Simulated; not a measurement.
Removal energies from the francium ion Fr7+, [Hg], by Delta-SCF beside the eigenvalue of the level emptied. All-electron calculation, scalar-relativistic Kohn-Sham, PBE, spin-polarised, spherical densities, finite nucleus; Fermi nuclear charge, rms radius of each element as measured or else 0.836 A^(1/3) + 0.57 fm. Program: a radial shooting solver on a logarithmic mesh with Libxc functionals. Open shells are filled with parallel spins first.

\begin{tabular}{lrrr}
removed from & final configuration & Delta-SCF (eV) & -eigenvalue (eV) \\ \hline
6s & [Xe] 4f14 5d10 6s1 & 109.08 & 102.51 \\
5d & [Xe] 4f14 5d9 6s2 & 148.57 & 138.60 \\
5p & [Kr] 4d10 4f14 5s2 5p5 5d10 6s2 & 236.68 & 225.51 \\
5s & [Kr] 4d10 4f14 5s1 5p6 5d10 6s2 & 315.90 & 303.81 \\
\end{tabular}

Cost: 5 timed runs behind this needed 0.37 to 0.38 s of wall time each (median 0.38 s), on one thread (processor not recorded).
